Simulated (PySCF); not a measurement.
Isomers of C11H7F.

All values: PBE0/pcSseg-1 (PySCF) at GFN2-xTB geometries, gas phase, one conformer each.

Problem. Rank by HOMO–LUMO gap, highest first.
A. `C#CC#Cc1ccc(C)cc1F`
B. `C#CCC#Cc1cccc(F)c1`
C. `C#CC1=CC(=C)C(F)=C1C#CC`
D. `C#C[C@@H]1[C@H]2C=C[C@]1(C#C)C=C2F`
E. `c12cc(F)cc(c2CC=C1)C#C`
F. `[CH:1]#[C:2][c:3]1[cH:4][cH:5][c:6]([F:7])[cH:8][c:9]1[C:10]1=[CH:11][CH2:12]1` with C8–C9–C10–C11 180°

Solution. D (5.90 eV), B (5.76 eV), E (5.42 eV), A (5.02 eV), F (4.87 eV), C (3.63 eV).

Problem. Rank by the highest IAO charge on any atom, highest value first.
A. `C#CC#Cc1ccc(C)cc1F`
B. `C#CC1=CC(=C)C(F)=C1C#CC`
C. `C(c1cc(F)cc2C=CCc12)#C`

Solution. A (+0.312 e), C (+0.296 e), B (+0.277 e).

Problem. Rank by the lowest IAO charge on any atom, highest value first.
A. `C#CCC#Cc1cccc(F)c1`
B. `C#CC1=CC(=C)C(F)=C1C#CC`
C. `C#C[C@@H]1[C@H]2C=C[C@]1(C#C)C=C2F`

Solution. C (-0.249 e), A (-0.283 e), B (-0.436 e).

All values together:

```
                            SMILES  μ (D)  HOMO (eV)  LUMO (eV)  lowest IAO charge (e)  highest IAO charge (e)  lowest Hirshfeld charge (e)  highest Hirshfeld charge (e)
          C#C[C@H]1C=Cc2ccc(F)cc21   1.76      -6.53      -0.99             -0.273 (F)              +0.293 (C)                   -0.118 (C)                    +0.092 (H)
C#C[C@@H]1[C@H]2C=C[C@]1(C#C)C=C2F   1.20      -6.77      -0.87             -0.249 (F)              +0.295 (C)                   -0.110 (C)                    +0.093 (H)
              C#Cc1ccc(F)cc1C1=CC1   1.36      -6.61      -1.74             -0.284 (C)              +0.301 (C)                   -0.100 (C)                  +0.094 (C/H)
                C#CC#Cc1ccc(C)cc1F   2.76      -6.66      -1.64             -0.426 (C)              +0.312 (C)                   -0.111 (C)                  +0.099 (C/H)
                C#CCC#Cc1cccc(F)c1   1.25      -6.93      -1.17             -0.283 (C)              +0.298 (C)                   -0.116 (C)                    +0.093 (H)
              C#Cc1ccc(F)c2c1CC=C2   1.58      -6.59      -1.12             -0.281 (C)              +0.288 (C)                   -0.110 (C)                    +0.092 (H)
              C#Cc1cc(F)cc2c1CC=C2   2.39      -6.73      -1.30             -0.281 (C)              +0.296 (C)                   -0.103 (C)                    +0.094 (H)
           C#CC1=CC(=C)C(F)=C1C#CC   0.58      -6.17      -2.54             -0.436 (C)              +0.277 (C)                   -0.096 (C)                    +0.095 (H)
```

Conformers: `[CH:1]#[C:2][c:3]1[cH:4][cH:5][c:6]([F:7])[cH:8][c:9]1[C:10]1=[CH:11][CH2:12]1` with C8–C9–C10–C11 180°.

Run times: 8 timed runs behind this (PBE0/pcSseg-1 NMR shielding; inputs of 19 atoms) took 46 to 82 s of wall time each (median 64 s), on one thread of Arm Neoverse V1 (where recorded). Some hosts were shared with other jobs, which can slow a run.
